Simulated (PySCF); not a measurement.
An unknown is described by computed data only.

Elements present: C, F, Ga, H and N. Monoisotopic mass: 166.9473 u.

| Quantity | Value |
| --- | --- |
| Polarisability | 53.4 au [PBE0/def2-SVPD] |
| Dipole | 9.99 D [PBE0/def2-SVPD] |
| Rotational structure | rotational constants A, B, C: 2.933, 0.967, 0.967 GHz [PBE0-D3(BJ)/def2-SVP] |
| UV, strongest line | among the 15 lowest singlet transitions: S10 at 8.01 eV (155 nm, f = 0.040) [TDDFT PBE0/def2-SVPD] |
| NMR, other nuclei | isotropic shieldings of nuclei other than C and H, by class: 30 (1 N), 377 (3 F), 1653 (1 Ga) ppm [GIAO B3LYP/pcSseg-1 (pcSseg-2 on Ga)] |
| Valence photoelectron | vertical ionisation energy: 12.59 eV [ΔSCF PBE0/def2-SVPD] |
| 13C NMR | chemical shifts (computed TMS as zero) by class: 118.7 (1 C), 0.1 (1 C) ppm [GIAO B3LYP/pcSseg-1 (pcSseg-2 on Ga)] |
| XPS | C1s 294.2, C1s 294.9, N1s 407.6, F1s 690.7 (×3) eV [ΔSCF SCAN, pcX-2 on the ionised atom, pcseg-1 elsewhere, spin-free X2C] |

Electronic properties: PySCF, gas phase, density fitting. Levels stand in brackets. Isolated species at its PBE0-D3(BJ)/def2-SVP geometry, gas phase. Relativistic effects, spin–orbit coupling among them, are left out (core-ionisation runs apart) although an element past zinc is present. Each NMR value is the plain mean over a class of atoms that symmetry, rotation or inversion makes alike.

Task: Which formula fits the mass and the elements?

Result: C2H3F3GaN (calculated 166.9473). No other formula that holds each of these elements comes within 0.0003 u with a fitting electron parity and a possible valence count.

Task: What is the compound? Reason from the data.

Result: 2 carbons fall into 2 classes; from least to most shielded: carbon bonded to C and N (118.7 ppm), carbon bonded to C and 3 H (0.1 ppm). The other shieldings belong to: 30 ppm, nitrogen bonded to C and Ga; 377 ppm, fluorine bonded to Ga; 1653 ppm, gallium bonded to 3 F and N. The core levels belong to: C1s 294.2 eV, carbon bonded to C and 3 H; C1s 294.9 eV, carbon bonded to C and N; N1s 407.6 eV, nitrogen bonded to C and Ga; F1s 690.7 eV, fluorine bonded to Ga. One atom of each topological class was ionised and stands for its class. No core level of Ga was computed. The hole state at 294.9 eV has ⟨S²⟩ = 0.83 against 0.75, so that value is less sure. By its constants the optimised geometry is a nearly prolate symmetric top. Structure: `CC#[N]->[Ga]([F])([F])[F]` (Ga(NCMe)F3). Computed isomers that give other values at the same levels: `C[N+]#[C-]->[Ga]([F])([F])[F]` (13C chemical shifts (computed TMS as zero) by class: 140.5 (1 C), 26.1 (1 C) ppm). The assignments are read from this structure; whether some other isomer fits the data as well wasn't checked.

Run times: 5 timed runs behind this (inputs of 10 atoms) took 14 s to 4.5 min of wall time each (median 32 s), on one thread of Arm Neoverse V1 or Intel Xeon 6975P-C. For example: B3LYP/pcSseg-1 Ga:pcSseg-2 NMR shielding (2 runs), 14 to 20 s each; PBE0-D3(BJ)/def2-SVP geometry optimisation, 56 s; TDDFT PBE0/def2-SVPD, 4.5 min. The times give a sense of scale, and aren't a controlled comparison. The hosts were shared, so the times are rough.
